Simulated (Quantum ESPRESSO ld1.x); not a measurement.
Input (ld1.x (Quantum ESPRESSO 7.5)):

```
 &input
    atom='Lr',
    iswitch=1,
    rel=1,
    lsd=1,
    dft='PW',
    config='[Kr] 4d1',
    verbosity='high',
    prefix='ld1',
    max_out_wfc=37,
    file_charge='ld1.rho',
 /
```

Command: `OMP_NUM_THREADS=1 ld1.x < ld1.in > ld1.out`

Output:

```
     Program LD1 v.7.5 starts

     --------------------------- All-electron run ----------------------------

     scalar relativistic calculation

     atomic number is103.00
     dft =PW   lsd =1 sic =0 latt =0  beta=0.20 tr2=1.0E-14
     Exchange-correlation= PW
                           (   1   4   0   0   0   0   0)
     mesh =2155 r(mesh) =  99.21319 a.u. xmin = -8.00 dx = 0.00800
     1 Ry =  13.60569312 eV, c = 137.03599908

     n l     nl                  e(Ry)          e(Ha)          e(eV)
     1 0     1S 1( 1.00)  -11640.393544453   -5820.196772226-158375.6223967
     2 0     2S 1( 1.00)   -2521.069340557   -1260.534670279 -34300.8957894
     2 1     2P 1( 3.00)   -2053.875801450   -1026.937900725 -27944.4038673
     3 0     3S 1( 1.00)    -870.679642031    -435.339821015 -11846.2000179
     3 1     3P 1( 3.00)    -742.845604103    -371.422802052 -10106.9293272
     4 0     4S 1( 1.00)    -414.927706345    -207.463853172  -5645.3790408
     4 1     4P 1( 3.00)    -367.991334036    -183.995667018  -5006.7771628
     3 2     3D 1( 5.00)    -655.788221952    -327.894110976  -8922.4533015
     4 2     4D 1( 1.00)    -333.354692446    -166.677346223  -4535.5216465
     1 0     1S 2( 1.00)  -11640.387504287   -5820.193752143-158375.5402161
     2 0     2S 2( 1.00)   -2520.937712516   -1260.468856258 -34299.1048987
     2 1     2P 2( 3.00)   -2053.754487736   -1026.877243868 -27942.7533101
     3 0     3S 2( 1.00)    -870.584197375    -435.292098687 -11844.9014272
     3 1     3P 2( 3.00)    -742.740425422    -371.370212711 -10105.4982983
     4 0     4S 2( 1.00)    -414.579046238    -207.289523119  -5640.6352783
     4 1     4P 2( 3.00)    -367.646454926    -183.823227463  -5002.0848435
     3 2     3D 2( 5.00)    -655.657519569    -327.828759784  -8920.6750050
     4 2     4D 2( 0.00)    -333.008303215    -166.504151608  -4530.8087810

     final scf error:  7.2E-15 reached in  20 iterations

     Etot =  -67505.458958 Ry,  -33752.729479 Ha, -918458.558715 eV
     Total magnetization:    1.00 Bohr mag.

     Ekin =   86371.992433 Ry,   43185.996217 Ha, 1175150.823466 eV
     Encl = -164085.580426 Ry,  -82042.790213 Ha,-2232498.053181 eV
     Eh   =   10994.147907 Ry,    5497.073953 Ha,  149583.002568 eV
     Exc  =    -786.018872 Ry,    -393.009436 Ha,  -10694.331568 eV

     normalization and overlap integrals

     s(1S/1S) =  1.000000  <r> =   0.0114  <r2> =    0.0002  r(max) =   0.0065
     s(1S/2S) = -0.072857
     s(1S/3S) = -0.031806
     s(1S/4S) = -0.017881
     s(2S/2S) =  1.000000  <r> =   0.0477  <r2> =    0.0027  r(max) =   0.0400
     s(2S/3S) = -0.021533
     s(2S/4S) = -0.011445
     s(2P/2P) =  1.000000  <r> =   0.0463  <r2> =    0.0026  r(max) =   0.0358
     s(2P/3P) = -0.015567
     s(2P/4P) = -0.008123
     s(3S/3S) =  1.000000  <r> =   0.1224  <r2> =    0.0172  r(max) =   0.1141
     s(3S/4S) = -0.008707
     s(3P/3P) =  1.000000  <r> =   0.1289  <r2> =    0.0193  r(max) =   0.1197
     s(3P/4P) = -0.007152
     s(4S/4S) =  1.000000  <r> =   0.2447  <r2> =    0.0675  r(max) =   0.2420
     s(4P/4P) =  1.000000  <r> =   0.2610  <r2> =    0.0772  r(max) =   0.2601
     s(3D/3D) =  1.000000  <r> =   0.1174  <r2> =    0.0160  r(max) =   0.0980
     s(3D/4D) = -0.005366
     s(4D/4D) =  1.000000  <r> =   0.2586  <r2> =    0.0766  r(max) =   0.2539
     s(1S/1S) =  1.000000  <r> =   0.0114  <r2> =    0.0002  r(max) =   0.0065
     s(1S/2S) = -0.072858
     s(1S/3S) = -0.031807
     s(1S/4S) = -0.017882
     s(2S/2S) =  1.000000  <r> =   0.0477  <r2> =    0.0027  r(max) =   0.0400
     s(2S/3S) = -0.021534
     s(2S/4S) = -0.011445
     s(2P/2P) =  1.000000  <r> =   0.0463  <r2> =    0.0026  r(max) =   0.0358
     s(2P/3P) = -0.015569
     s(2P/4P) = -0.008122
     s(3S/3S) =  1.000000  <r> =   0.1224  <r2> =    0.0172  r(max) =   0.1141
     s(3S/4S) = -0.008708
     s(3P/3P) =  1.000000  <r> =   0.1288  <r2> =    0.0193  r(max) =   0.1197
     s(3P/4P) = -0.007152
     s(4S/4S) =  1.000000  <r> =   0.2447  <r2> =    0.0675  r(max) =   0.2420
     s(4P/4P) =  1.000000  <r> =   0.2610  <r2> =    0.0773  r(max) =   0.2601
     s(3D/3D) =  1.000000  <r> =   0.1174  <r2> =    0.0160  r(max) =   0.0980
     s(3D/4D) = -0.005365
     s(4D/4D) =  1.000000  <r> =   0.2587  <r2> =    0.0766  r(max) =   0.2539

     ------------------------ End of All-electron run ------------------------
```

Run on one thread of a shared host, so times are rough (Intel(R) Xeon(R) Processor @ 2.60GHz): 0.48 s of CPU time, 1.5 s wall, 20 iterations on 2155 mesh points.
